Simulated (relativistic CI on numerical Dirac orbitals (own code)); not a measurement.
**Inner-shell lines of Ds CII**

Calculated at this level of theory: Dirac-Coulomb-Breit CI, separate exchange-only KLI orbitals for each configuration, model QED, unscaled Slater integrals (own radial code, finite nucleus).

Configuration list: 1s2 2s2 2p5, 1s 2s2 2p6, 1s 2s2 2p5 3p, 1s2 2s 2p6, 1s 2s 2p6 3p. Levels of other configurations are missing.

The table holds the strongest lines. The upper levels have an inner-shell vacancy. Auger decay, open to those above the ionisation limit, is not computed, and radiative decays to configurations outside the model are missing too. Absolute energies can be off by a few tenths of a per cent, so close lines can change order. LS names give the leading component, which can be well under half, for lower levels too. Brackets number the levels in order of energy.

| λ (Å) | Upper | Lower | A (s⁻¹) | gA (s⁻¹) |
| --- | --- | --- | --- | --- |
| 0.0845768 | 1s 2s2 2p6 2S_1/2 [4] | 1s2 2s2 2p5 2P°_1/2 [2] | 9.24e+16 | 1.85e+17 |
| 0.0791953 | 1s 2s2 2p6 2S_1/2 [4] | 1s2 2s2 2p5 2P°_3/2 [1] | 1.33e+17 | 2.67e+17 |
| 0.07093 | 1s 2s2 2p5 3p 2D_5/2 [5] | 1s2 2s2 2p5 2P°_3/2 [1] | 1.11e+16 | 6.69e+16 |
| 0.0709198 | 1s 2s 2p6 3p 4P°_3/2 [19] | 1s2 2s 2p6 2S_1/2 [3] | 1.09e+16 | 4.38e+16 |
| 0.0709189 | 1s 2s2 2p5 3p 4P_3/2 [6] | 1s2 2s2 2p5 2P°_3/2 [1] | 8.36e+15 | 3.35e+16 |
| 0.0708999 | 1s 2s2 2p5 3p 2P_1/2 [7] | 1s2 2s2 2p5 2P°_3/2 [1] | 1.14e+16 | 2.27e+16 |
| 0.0707959 | 1s 2s2 2p5 3p 4D_3/2 [16] | 1s2 2s2 2p5 2P°_1/2 [2] | 1.12e+16 | 4.49e+16 |
| 0.0707359 | 1s 2s 2p6 3p 2P°_1/2 [21] | 1s2 2s 2p6 2S_1/2 [3] | 8.05e+15 | 1.61e+16 |
| 0.0706737 | 1s 2s2 2p5 3p 4D_1/2 [18] | 1s2 2s2 2p5 2P°_1/2 [2] | 1.00e+16 | 2.01e+16 |
| 0.0697524 | 1s 2s2 2p5 3p 2P_3/2 [10] | 1s2 2s2 2p5 2P°_3/2 [1] | 1.30e+16 | 5.19e+16 |
| 0.0697478 | 1s 2s2 2p5 3p 4P_5/2 [11] | 1s2 2s2 2p5 2P°_3/2 [1] | 9.80e+15 | 5.88e+16 |
| 0.0697381 | 1s 2s2 2p5 3p 2P_1/2 [12] | 1s2 2s2 2p5 2P°_3/2 [1] | 2.06e+16 | 4.11e+16 |
| 0.0697362 | 1s 2s 2p6 3p 2P°_3/2 [27] | 1s2 2s 2p6 2S_1/2 [3] | 1.56e+16 | 6.24e+16 |
| 0.0697308 | 1s 2s 2p6 3p 2P°_1/2 [28] | 1s2 2s 2p6 2S_1/2 [3] | 2.53e+16 | 5.06e+16 |
| 0.069726 | 1s 2s2 2p5 3p 2D_5/2 [13] | 1s2 2s2 2p5 2P°_3/2 [1] | 1.53e+16 | 9.17e+16 |
| 0.0697203 | 1s 2s2 2p5 3p 2P_3/2 [14] | 1s2 2s2 2p5 2P°_3/2 [1] | 1.22e+16 | 4.90e+16 |
| 0.0696123 | 1s 2s2 2p5 3p 2D_3/2 [23] | 1s2 2s2 2p5 2P°_1/2 [2] | 1.48e+16 | 5.92e+16 |
| 0.0696085 | 1s 2s2 2p5 3p 2P_1/2 [24] | 1s2 2s2 2p5 2P°_1/2 [2] | 2.53e+16 | 5.06e+16 |
| 0.0695687 | 1s 2s 2p6 3p 2P°_3/2 [29] | 1s2 2s 2p6 2S_1/2 [3] | 9.64e+15 | 3.86e+16 |
| 0.0695158 | 1s 2s2 2p5 3p 2D_3/2 [25] | 1s2 2s2 2p5 2P°_1/2 [2] | 1.04e+16 | 4.17e+16 |

The calculation behind this took 0.14 s of wall time on one thread (processor not recorded).
